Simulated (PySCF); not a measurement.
# Highest orbital energy against ionisation energy along group 16

Calculated with PySCF 2.14, no spin-orbit coupling. Each cell gives −ε(HOMO) / ΔSCF in eV; NIST values include spin-orbit coupling, (s) semi-empirical, (t) theoretical.

```csv
species,UHF,LDA,PBE,PBE0,r2SCAN,NIST (lowest levels)
"O⁺ (aug-cc-pVQZ with one added diffuse shell each of s, p, d, f, g type, non-relativistic)",36.207 / 34.575,26.444 / 35.587,26.367 / 35.276,28.976 / 35.310,27.297 / 35.479,35.121
"S⁺ (aug-cc-pV(Q+d)Z with one added diffuse shell each of s, p, d, f, g type, non-relativistic)",23.466 / 22.724,17.897 / 23.410,17.925 / 23.319,19.495 / 23.387,18.478 / 23.517,23.338
"Se⁺ (aug-cc-pVQZ-PP with one added diffuse shell each of s, p, d, f, g type with ECP10MDF, ECP)",21.425 / 20.839,16.386 / 21.393,16.355 / 21.237,17.807 / 21.346,16.895 / 21.548,21.196 ± 0.01
"Te⁺ (aug-cc-pVQZ-PP with one added diffuse shell each of s, p, d, f, g type with ECP28MDF, ECP)",18.836 / 18.356,14.596 / 18.935,14.532 / 18.754,15.796 / 18.857,14.998 / 19.013,18.6 ± 0.4
"Po⁺ (aug-cc-pVQZ-PP with one added diffuse shell each of s, p, d, f, g type with ECP60MDF, ECP)",17.906 / 17.467,13.900 / 18.038,13.803 / 17.830,15.009 / 17.933,14.256 / 18.068,19.3 ± 1.7 (s)
```

Question: How far is −ε(HOMO) from ΔSCF on average for each method, and why?

Answer: UHF 0.78 eV; LDA -5.63 eV; PBE -5.49 eV; PBE0 -3.95 eV; r2SCAN -5.14 eV. Hartree-Fock orbital energies lack relaxation and so exceed the ΔSCF value; semilocal functionals have convex E(N) from self-interaction, so their HOMO lies far too high; exact exchange moves hybrids part of the way back.
